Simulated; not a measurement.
Reaction (ligand exchange at a Ge–C bond): `N[C](=O)[GeH2][Cl]` + `O[SiH](S)Cl` → `O[SiH](Cl)[S][GeH2][Cl]` + `NC=O`

Calculated with an electronic-structure code (gas phase, PBE0-D4/def2-TZVP geometries, no zero-point term in ΔE). CCSD(T)/CBS is the MP2 limit (def2-TZVPP, def2-QZVPP) plus CCSD(T) − MP2 in def2-TZVPP, frozen cores. This one scheme is used for every species. For Ge outer-core shells are correlated without core-valence functions, which leaves a few kJ/mol of doubt a bond. Scalar relativity is left out up to krypton. Each species was taken in one conformer, which may not be the lowest.

```tsv
species	CCSD(T)/CBS(def2) energy (Eh)
`N[C](=O)[GeH2][Cl]`	-2706.26784
`O[SiH](S)Cl`	-1223.74620
`O[SiH](Cl)[S][GeH2][Cl]`	-3760.30542
`NC=O`	-169.73435
```

**Question.** Work out ΔE.

**Answer.** ΔE = (-3760.30542) + (-169.73435) − (-2706.26784) − (-1223.74620) = -0.02573 Eh = -16.1 kcal/mol.

Largest T1 diagnostic among the species: 0.016.

From PBE to PBE0 (25 % exact exchange), in def2-TZVPP and without D4, ΔE moves by −1.6 kcal/mol. The D4 term adds −2.2 kcal/mol with B3LYP and −1.2 kcal/mol with PBE0; it sums over pairs of atoms, weighted by their polarisabilities, and B3LYP, whose exchange is more repulsive, gets the larger term.

B3LYP here is the variant with VWN-RPA as its local correlation; programs differ in this.

Wall times of runs on species here (6 to 10 atoms): PBE0-D4/def2-TZVPP single point (4 runs), 0.3 to 5 s each on 2 to 4 threads, plus one NVIDIA H100 GPU for one of the runs; PBE0-D4/def2-TZVP vibrational analysis (2 runs), 7 s to 1.8 min each on 2 to 4 threads. They ran on various AMD EPYC and Arm Neoverse processors. The hosts and some GPUs were shared with other jobs. The program was a development build.
